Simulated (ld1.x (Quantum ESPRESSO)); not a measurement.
## Logarithmic derivatives: tellurium, ultrasoft

```
Element                 : tellurium (Te)
Generator               : ld1.x (Quantum ESPRESSO) 7.5
Type                    : ultrasoft
Functional              : LDA (PZ)
Relativity              : fully relativistic
Frozen core             : [Kr] 4d10
Valence charge          : 6
Reference configuration : 5s2 5p4
Partial waves           : 5s (bound): rcut 1.75, rcutus 1.90 bohr; 5s channel at -0.5 Ry: rcut 1.75, rcutus 1.90 bohr; 5p (bound): rcut 1.65, rcutus 2.20 bohr; 5p channel at -0.15 Ry: rcut 1.65, rcutus 2.20 bohr; 5d channel at 0.1 Ry: rcut 1.20, rcutus 1.55 bohr
Local potential         : all-electron potential smoothed inside 1.35 bohr (lloc = -1)
Core correction         : a·sin(br)/r model core, default radius (core density twice the valence density)
Augmentation charge     : built from norm-conserving waves at rcut, not smoothed further
```

Open shells are filled in proportion to 2j + 1 (rel_dist='average').

The phase is arctan(r·u′/u) with u = r·R(r), unwrapped; energies in Ry, scanned from -3 to 5 Ry. A pole is an energy at which the radial function vanishes at the test radius. The pseudo phase is shifted by a multiple of π to meet the all-electron one at the reference energy, and phase errors are pseudo minus all-electron; the curves can meet again beyond the range given. Levels narrower than the energy grid can be missing from the lists of poles.

```json
{"channel": "s", "radius (bohr)": "2.41", "reference energy (Ry)": "-1.13", "poles, all-electron": "0.35", "poles, pseudo": "0.36", "unbroken range about the reference energy with phases within 0.05 rad": "below 4.1", "phase error 1 Ry above the reference energy (rad)": "+0.000"}
{"channel": "p1/2", "radius (bohr)": "2.41", "reference energy (Ry)": "-0.49", "poles, all-electron": "1.63", "poles, pseudo": "1.58, 1.81", "unbroken range about the reference energy with phases within 0.05 rad": "below 1.7", "phase error 1 Ry above the reference energy (rad)": "-0.000"}
{"channel": "p3/2", "radius (bohr)": "2.41", "reference energy (Ry)": "-0.43", "poles, all-electron": "1.91", "poles, pseudo": "1.02, 1.93", "unbroken range about the reference energy with phases within 0.05 rad": "below 1.0", "phase error 1 Ry above the reference energy (rad)": "-0.001"}
{"channel": "d3/2", "radius (bohr)": "2.41", "reference energy (Ry)": "0.10", "poles, all-electron": "4.34", "poles, pseudo": "-2.08", "unbroken range about the reference energy with phases within 0.05 rad": "-1.7 to 0.9", "phase error 1 Ry above the reference energy (rad)": "+0.076"}
{"channel": "d5/2", "radius (bohr)": "2.41", "reference energy (Ry)": "0.10", "poles, all-electron": "-2.96, 4.41", "poles, pseudo": "-2.12", "unbroken range about the reference energy with phases within 0.05 rad": "-1.8 to 1.0", "phase error 1 Ry above the reference energy (rad)": "+0.068"}
```

Note: ghost state, extra bound levels that the all-electron valence spectrum of the same l lacks: s at -151.4 eV (d3/2, d5/2 not tested). A true bound ghost makes a file unfit for plane-wave use. Its overlap operator is not positive definite in a basis up to 400 Ry (lowest eigenvalue d3/2 -0.17, d5/2 -0.10), so the file is unfit for use: the generalised eigenproblem breaks down once the basis is large enough, and its test numbers describe a broken file.

Phases in the s channel:

| E (Ry) | all-electron | pseudo |
| --- | --- | --- |
| -3.00 | 1.192 | 1.191 |
| -2.76 | 1.147 | 1.146 |
| -2.52 | 1.083 | 1.083 |
| -2.28 | 0.988 | 0.988 |
| -2.04 | 0.833 | 0.833 |
| -1.80 | 0.553 | 0.552 |
| -1.56 | 0.043 | 0.043 |
| -1.32 | -0.582 | -0.582 |
| -1.08 | -0.998 | -0.998 |
| -0.84 | -1.222 | -1.222 |
| -0.60 | -1.351 | -1.351 |
| -0.36 | -1.434 | -1.434 |
| -0.12 | -1.492 | -1.492 |
| 0.12 | -1.536 | -1.536 |
| 0.36 | -1.571 | -1.571 |
| 0.60 | -1.601 | -1.601 |
| 0.84 | -1.627 | -1.626 |
| 1.08 | -1.650 | -1.650 |
| 1.32 | -1.672 | -1.672 |
| 1.56 | -1.694 | -1.693 |
| 1.80 | -1.716 | -1.715 |
| 2.04 | -1.739 | -1.737 |
| 2.28 | -1.763 | -1.761 |
| 2.52 | -1.790 | -1.787 |
| 2.76 | -1.822 | -1.817 |
| 3.00 | -1.858 | -1.851 |
| 3.24 | -1.903 | -1.893 |
| 3.48 | -1.960 | -1.945 |
| 3.72 | -2.035 | -2.012 |
| 3.96 | -2.141 | -2.104 |
| 4.20 | -2.295 | -2.234 |
| 4.44 | -2.533 | -2.427 |
| 4.68 | -2.889 | -2.719 |
| 4.92 | -3.331 | -3.116 |

Cost: the calculation behind this took 2.7 s (wall time) on one thread (processor not recorded).
